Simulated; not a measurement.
Program: an electronic-structure code.

Input:

```yaml
crystal:
  periodic: [false, false, false]
  atoms:
    - { symbol: Zr, position_ang: [-0.249231, -0.199213, -0.015136] }
    - { symbol: O, position_ang: [-0.766167, -0.465619, 1.778889] }
    - { symbol: H, position_ang: [-1.010054, -0.537445, 2.686068] }
    - { symbol: Cl, position_ang: [2.133721, -0.13659, -0.266602] }
    - { symbol: Cl, position_ang: [-1.324538, 1.685569, -0.992449] }
    - { symbol: F, position_ang: [-0.839019, -1.717939, -0.980764] }
    - { symbol: Cl, position_ang: [1.274887, 2.659371, 2.089496] }
    - { symbol: H, position_ang: [2.368601, 2.250367, 1.578196] }
basis:
  gaussian: { orbitals: def2-SVP }
hamiltonian:
  xc: hf
neb:
  order_check: false
  images: 5
  f_tol: 0.03
  max_iterations: 8
  initial_path: linear
  final_atoms:
    - { symbol: Zr, position_ang: [0.58221187, 0.37257479, -0.02993388] }
    - { symbol: O, position_ang: [-0.5290875, 0.49459652, 2.04646221] }
    - { symbol: H, position_ang: [-1.01499218, -0.24749847, 2.38570765] }
    - { symbol: Cl, position_ang: [1.89460587, -0.13953288, -1.93850483] }
    - { symbol: Cl, position_ang: [-1.16921987, 1.69255028, -0.94397094] }
    - { symbol: F, position_ang: [0.05769004, -1.41096878, 0.40091049] }
    - { symbol: Cl, position_ang: [2.19229978, 1.62685056, 1.23270833] }
    - { symbol: H, position_ang: [-0.42530801, 1.14992898, 2.72431898] }
  relax_end_points: true
```

Launched with:

```bash
$ dft run input.yaml --threads 2 --pin off --max-ram 3072MiB --backend cpu --events-out ev --progress --plain --runs-dir out
```

Task: What does the program answer?

Result: The input was rejected before any iteration.

```
Error: invalid value for `basis.gaussian`: such a run doesn't read neb.relax_end_points; remove what it names
```

Timing: the run behind this (8 atoms in its input) lasted 0.02 s of wall time on 2 threads of Intel Xeon 6975P-C (Granite Rapids). The host was shared, and the program was a development build.
